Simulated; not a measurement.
Values are calculated unless marked as measured or tabulated.
Task: These are the eigenvalues of the occupied orbitals of an atom or ion with whole-number occupations (hartree). Code: a radial shooting solver on a logarithmic mesh with Libxc functionals. Model: Dirac Kohn-Sham, Wu-Cohen GGA, spin-unpolarised, spherical densities, finite nucleus; Fermi nuclear charge, rms radius of each element as measured or else 0.836 A^(1/3) + 0.57 fm.

orbital  eigenvalue
1s1/2     -5613.016
2s1/2     -1286.869
2p1/2     -1257.222
2p3/2     -1028.148
3s1/2     -493.9424
3p1/2     -481.8182
3p3/2     -421.8853
3d3/2     -405.3240

Which element is it, and in what charge state? The configuration may be excited. Open shells, if any, fill j = l - 1/2 first.

Result: Z = 101, mendelevium, charge +80: Md80+ in [Ne] 3s2 3p5 3d4. The list shows which subshells hold electrons but not how many an open one holds; the 1s level, -5613 hartree, gives Z - s = 106.0 by -(Z - s)^2/2, which with screening and relativity narrows Z to a few neighbours, and the depths of the outer levels then fix element, charge and occupations together.

Timing: the calculation behind this took 0.08 s (wall time) on one thread (processor not recorded).
